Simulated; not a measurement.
Mt I, configuration [Hg] 5f14 6p5 6d7 7s2 7d1 (a chosen configuration; the ground configuration is not known). Method: Dirac Kohn-Sham, PBE, spin-unpolarised, spherical densities, point nucleus; open shells are shared between the two j in proportion to 2j + 1; computed with a radial shooting solver on a logarithmic mesh with Libxc functionals.

Normalised radial functions P(r) = r R(r) (large component), r in bohr:

r           7d3/2    7d5/2
0.001122   0.0000   0.0000
0.001338   0.0000   0.0000
0.001609   0.0000   0.0000
0.001918   0.0000   0.0000
0.002288   0.0000   0.0000
0.002728   0.0001   0.0000
0.003253   0.0001   0.0000
0.00391    0.0001   0.0001
0.004662   0.0002   0.0001
0.00556    0.0003   0.0002
0.00663    0.0004   0.0002
0.007969   0.0007   0.0004
0.009502   0.0010   0.0006
0.01133    0.0015   0.0010
0.01351    0.0021   0.0015
0.01611    0.0031   0.0023
0.01937    0.0045   0.0035
0.02309    0.0063   0.0051
0.02754    0.0086   0.0072
0.03284    0.0115   0.0099
0.03947    0.0148   0.0132
0.04707    0.0180   0.0166
0.05612    0.0205   0.0195
0.06692    0.0213   0.0211
0.0798     0.0192   0.0201
0.09592    0.0130   0.0152
0.1144     0.0030   0.0062
0.1364    -0.0096  -0.0060
0.1626    -0.0216  -0.0186
0.1955    -0.0286  -0.0275
0.2331    -0.0256  -0.0272
0.278     -0.0118  -0.0159
0.3315     0.0097   0.0043
0.3953     0.0309   0.0264
0.4751     0.0424   0.0412
0.5665     0.0360   0.0392
0.6756     0.0128   0.0198
0.8056    -0.0202  -0.0114
0.9683    -0.0537  -0.0461
1.155     -0.0747  -0.0709
1.377     -0.0789  -0.0809
1.642     -0.0651  -0.0735
1.958     -0.0356  -0.0499
2.353      0.0078  -0.0115
2.806      0.0566   0.0344
3.346      0.1085   0.0853
3.99       0.1604   0.1381
4.796      0.2116   0.1923
5.719      0.2555   0.2406
6.819      0.2993   0.2895
8.132      0.3288   0.3249
9.697      0.3335   0.3355
11.66      0.2994   0.3062
13.9       0.2275   0.2362
16.57      0.1470   0.1549
19.76      0.0804   0.0862
23.75      0.0346   0.0378
28.33      0.0122   0.0136
33.78      0.0034   0.0039

7d3/2: eigenvalue -0.737 eV, 4 radial nodes at r = 0.120, 0.307, 0.726, 2.28 bohr, <r> = 10.1 bohr, 90 % of the charge inside 15.0 bohr. 7d5/2: eigenvalue -0.708 eV, 4 radial nodes at r = 0.126, 0.320, 0.759, 2.47 bohr, <r> = 10.4 bohr, 90 % of the charge inside 15.3 bohr.

Cost: the calculation behind this needed 0.37 s on one thread (processor not recorded).
